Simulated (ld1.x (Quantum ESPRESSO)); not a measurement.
**LDA (PZ) TM dataset for Rb, scalar-relativistic all-electron reference.**

ld1.x (Quantum ESPRESSO) 7.5 input, shortened:

```
&input
   title='Rb', zed=37., rel=1, dft='PZ', iswitch=3,
   config='[Kr] 4d0 4f-2 5s0 5p0'
 /
 &inputp
   pseudotype=2, tm=.true., lloc=2,
   nlcc=.true., new_core_ps=.true.
 /
4
4S  1  0   2.00   0.00  1.95  1.95  0.0
4P  2  1   6.00   0.00  2.20  2.20  0.0
4F  4  3  -2.00   0.25  3.55  3.55  0.0
4D  3  2   0.00   0.00  3.75  3.75  0.0
 &test
   configts(1)='4s2 4p6 4d0 5s0 5p0'
 /
```

All-electron outer shells of the reference configuration (LDA (PZ), scalar-relativistic, ld1.x):

```tsv
shell	level (eV)	outermost node (bohr)	outermost maximum (bohr)
3d	-110.07	–	0.39
4s	-37.78	0.62	1.25
4p	-21.79	0.64	1.42
5s	-6.02	1.76	3.68
4d	-3.79	0.70	2.59
5p	-3.50	2.12	4.78
```

What the tests gave:

- Cutoffs needed: 30 Ry and 45 Ry (the cutoffs (Ry, on a coarse ladder) from which the occupation-weighted sum of valence levels, in a spherical-Bessel basis at the reference potential, stays within 10 and 1 mRy of its value at 400 Ry)
- Ghost test: no extra level below or beside the all-electron valence levels (s, p, f, d tested) (spherical-Bessel basis up to 400 Ry, 20 bohr box)
- Largest excitation error: +119 meV (all-electron minus pseudo) for 4s2 4p5 4d0 5s1 5p0, out of 7 test configurations

Generation and tests took about 1.6 s on one core of a shared server CPU.
